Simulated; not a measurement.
Geometry optimisation, RKS PBE0-D4/def2-mTZVP.

input.yaml

```yaml
crystal:
  periodic: [false, false, false]
  atoms:
    - { symbol: B, position_ang: [0.041984, -0.243239, 0.244378] }
    - { symbol: "N", position_ang: [0.047347, -0.283673, 1.716913] }
    - { symbol: H, position_ang: [-0.705977, -0.734956, 2.212525] }
    - { symbol: H, position_ang: [0.925754, -0.279987, 2.212413] }
    - { symbol: Cl, position_ang: [1.537707, 0.037718, -0.630509] }
    - { symbol: Cl, position_ang: [-1.444041, -0.675236, -0.610031] }
    - { symbol: O, position_ang: [-0.57166, 2.286085, 0.480119] }
    - { symbol: H, position_ang: [-1.497164, 2.353863, 0.218657] }
    - { symbol: H, position_ang: [-0.592251, 1.856425, 1.364336] }
basis:
  gaussian: { orbitals: def2-mTZVP }
hamiltonian:
  xc: pbe0
  dispersion: d4
relax:
  f_tol: 0.03
  max_steps: 50
```

Command:

```bash
$ dft run input.yaml --threads 4 --pin off --max-ram 5120MiB --backend cpu --events-out ev --progress --plain --runs-dir out
```

**Question.** Where does it end, and by what steps?

**Answer.** It did not converge within its limit. After 49 steps the energy has fallen by 0.363 eV; Cl5 moved furthest, 2.19 Å.

```tsv
step	energy less start (eV)	largest force component (eV/Å)	accepted
0	0.0000	2.314	yes
2	-0.1045	1.383	yes
4	-0.1294	0.280	yes
6	-0.1486	0.093	yes
8	-0.1500	0.060	yes
10	-0.1507	0.057	yes
12	-0.1516	0.456	no
14	-0.1544	0.090	yes
16	-0.1567	0.455	yes
18	-0.1618	0.098	yes
20	-0.1660	0.124	yes
22	-0.1683	0.124	yes
24	-0.1722	0.268	yes
26	-0.1748	0.126	yes
28	-0.1795	0.281	yes
30	-0.1838	0.052	yes
32	-0.1895	0.602	yes
34	-0.1919	1.440	no
36	-0.2323	0.353	yes
38	-0.2852	0.269	yes
40	-0.3386	0.158	yes
42	-0.3446	0.082	yes
44	-0.3541	0.150	yes
46	-0.3583	0.113	yes
48	-0.3605	0.080	yes
49	-0.3634	0.039	yes
```

```xyz
9
Properties=species:S:1:pos:R:3
B 0.327 -0.694 0.169
N 0.411 -0.081 1.397
H -0.155 0.731 1.635
H 1.033 -0.408 2.120
Cl 1.320 -2.104 -0.228
Cl -0.802 -0.080 -1.067
O -1.453 2.197 1.438
H -1.931 1.798 0.700
H -1.008 2.957 1.045
```

Time of the run: 90 s on 4 threads of Arm Neoverse V1, with other jobs on the host, peak memory 0.27 GiB.
